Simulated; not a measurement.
Consider the formal exchange of groups at the Si–O bond: `CC[SiH](O)F` + BH₃ → `B[SiH](F)CC` + H₂O.

Gas-phase electronic energies from the program, PBE0-D4/def2-TZVP geometries. CBS: MP2 limit from def2 TZ/QZ plus the TZ coupled-cluster correction, frozen cores. This one scheme is used for every species. Functionals use def2-TZVPP. B3LYP here is the variant with VWN-RPA as its local correlation; programs differ in this. One conformer a species, not always the lowest.

`CC[SiH](O)F`:

```xyz
12

C    -0.402   -1.072   -1.062
C     0.481   -0.675    0.120
Si   -0.109    0.847    1.006
O    -0.158    2.171    0.047
F     0.890    1.105    2.232
H    -0.036   -1.979   -1.549
H    -0.438   -0.282   -1.817
H    -1.431   -1.263   -0.746
H     1.514   -0.508   -0.207
H     0.531   -1.488    0.853
H    -1.476    0.716    1.553
H     0.632    2.428   -0.430
```

BH₃:

```xyz
4

B     0.000    0.000    0.000
H    -0.473   -1.080   -0.184
H     0.608    0.222    1.003
H    -0.135    0.858   -0.818
```

`B[SiH](F)CC`:

Cartesian coordinates in Å:
```
B -0.850 0.754 -2.318
Si -0.002 -0.397 -0.913
F -0.721 -1.835 -0.789
C -0.022 0.404 0.779
C 0.608 -0.462 1.868
H -0.404 1.847 -2.517
H -1.784 0.416 -2.982
H 1.412 -0.676 -1.311
H 0.505 1.362 0.691
H -1.057 0.653 1.041
H 0.572 0.032 2.842
H 0.088 -1.418 1.963
H 1.655 -0.680 1.645
```

H₂O:

Z-matrix (Å, degrees):
```
O
H 1 0.960
H 1 0.960 2 105.1
```

```json
{"level": "PBE-D4", "ΔE (kJ/mol)": "116.2", "difference from CCSD(T)/CBS": "-18.0"}
{"level": "PBE0-D4", "ΔE (kJ/mol)": "123.7", "difference from CCSD(T)/CBS": "-10.5"}
{"level": "B3LYP-D4", "ΔE (kJ/mol)": "136.3", "difference from CCSD(T)/CBS": "2.1"}
{"level": "ωB97X-V", "ΔE (kJ/mol)": "135.9", "difference from CCSD(T)/CBS": "1.7"}
{"level": "ωB97M-V", "ΔE (kJ/mol)": "140.6", "difference from CCSD(T)/CBS": "6.4"}
{"level": "B2PLYP", "ΔE (kJ/mol)": "142.2", "difference from CCSD(T)/CBS": "8.0"}
{"level": "PBE", "ΔE (kJ/mol)": "116.9", "difference from CCSD(T)/CBS": "-17.3"}
{"level": "r2SCAN", "ΔE (kJ/mol)": "134.7", "difference from CCSD(T)/CBS": "0.5"}
{"level": "PBE0", "ΔE (kJ/mol)": "124.4", "difference from CCSD(T)/CBS": "-9.8"}
{"level": "HF/def2-TZVPP", "ΔE (kJ/mol)": "157.5", "difference from CCSD(T)/CBS": "23.3"}
{"level": "SCS-MP2/def2-TZVPP", "ΔE (kJ/mol)": "146.5", "difference from CCSD(T)/CBS": "12.3"}
{"level": "CCSD/def2-TZVPP", "ΔE (kJ/mol)": "139.0", "difference from CCSD(T)/CBS": "4.8"}
{"level": "CCSD(T)/def2-TZVPP", "ΔE (kJ/mol)": "137.1", "difference from CCSD(T)/CBS": "2.9"}
{"level": "HF/def2-QZVPP", "ΔE (kJ/mol)": "158.2", "difference from CCSD(T)/CBS": "24.0"}
{"level": "SCS-MP2/def2-QZVPP", "ΔE (kJ/mol)": "145.0", "difference from CCSD(T)/CBS": "10.8"}
{"level": "CCSD/CBS(def2)", "ΔE (kJ/mol)": "136.1", "difference from CCSD(T)/CBS": "1.9"}
{"level": "CCSD(T)/CBS", "ΔE (kJ/mol)": "134.2", "difference from CCSD(T)/CBS": "0"}
```

Largest T1 diagnostic among the species: 0.011.

In def2-TZVPP, CCSD(T) changes the Hartree–Fock value by −20.4 kJ/mol (the triples alone add −1.9 kJ/mol) and MP2 changes it by −12.6 kJ/mol. From PBE to PBE0 (25 % exact exchange), in def2-TZVPP and without D4, ΔE moves by +7.5 kJ/mol.

CCSD(T)/CBS has its own doubt, a few kJ/mol and more with outer-core shells, so smaller differences from it don't rank the levels.

Wall times of runs on species here (3 to 13 atoms): B97M-V/def2-TZVPP single point (3 runs), 0.55 to 9 s each on 2 to 4 threads; PBE0-D4/def2-TZVPP single point (4 runs), 0.2 to 3.1 s each on 2 to 4 threads; CCSD(T)/def2-QZVPP single point (2 runs), 1.4 to 4.6 s each on 2 threads; wB97X-V/def2-TZVPP single point (4 runs), 0.5 to 8 s each on 2 to 4 threads; PBE0-D4/def2-TZVP relaxation (4 runs), 0.8 to 27 s each on 2 to 4 threads; CCSD(T)/def2-TZVPP single point (4 runs), 0.3 s to 3.8 min each on 2 to 4 threads. They ran on Arm Neoverse V1 or Arm Neoverse V2 (where recorded). Some hosts were shared with other jobs. The program was a development build.
